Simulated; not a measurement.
The gradient vanishes at this geometry of SnFCl (point group C∞v).

```xyz
3

Sn     0.0000     0.0000     0.1638
F      0.0000     0.0000     2.2020
Cl     0.0000     0.0000    -2.3658
```
Charge 0, spin multiplicity 1.

Problem. Minimum or saddle, according to PBE/def2-TZVP with def2 ECPs, restricted?

Solution. Saddle of order 2, 144i, 144i cm⁻¹. Harmonic wavenumbers (cm⁻¹): 144i, 144i, 270, 477. The lowest imaginary mode moves mainly F2. Stepping along it and relaxing lowers the energy by 27.8 kcal/mol: the bonds are kept, in a shape that is bent, 98° (that point against this one: Cl–Sn 2.39 against 2.53 Å; F–Sn 1.96 against 2.04 Å; sorted bond angles differing by up to 82°), and the point group is then Cs (minimum).
